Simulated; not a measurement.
The mean radii <r> (bohr) of the occupied orbitals of an atom or ion are listed with their occupations. Calculated with a radial shooting solver on a logarithmic mesh with Libxc functionals: scalar-relativistic Kohn-Sham, SCAN, spin-polarised, spherical densities, finite nucleus; meta-GGA in the generalised Kohn-Sham scheme; Fermi nuclear charge, rms radius of each element as measured or else 0.836 A^(1/3) + 0.57 fm.

orbital  occ.      <r>
1s down     1  0.01366
1s up       1  0.01366
2s up       1  0.05730
2s down     1  0.05730
2p up       3  0.05339
2p down     3  0.05339
3s up       1   0.1478
3s down     1   0.1478
3p up       3   0.1520
3p down     3   0.1520
3d up       5   0.1384
3d down     5   0.1384
4s up       1   0.3201
4s down     1   0.3201
4p up       3   0.3445
4p down     3   0.3445
4d up       5   0.3579
4d down     5   0.3579
4f up       7   0.3548
4f down     7   0.3547
5s up       1   0.6687
5s down     1   0.6683
5p up       3   0.7521
5p down     3   0.7513
5d up       5   0.8860
5d down     5   0.8849
6s up       1    1.486
6s down     1    1.505
6p up       3    1.839
6p down     3    1.844
5f up       4    1.519

Name the element and its charge. Open shells, if any, are filled with parallel spins first.

Answer. Z = 92, uranium, charge +2: U2+ in [Rn] 5f4. The 1s radius gives Z: for a bare nucleus <r> = (2 gamma + 1)/(2Z) with gamma = sqrt(1 - (Z/c)^2), 0.01349 bohr for Z = 92, and screening makes it slightly larger (0.01366 here). The occupations add up to 90, and the charge is Z minus that.

Time and hardware: the run behind this took 0.39 s of wall time on one thread (processor not recorded).
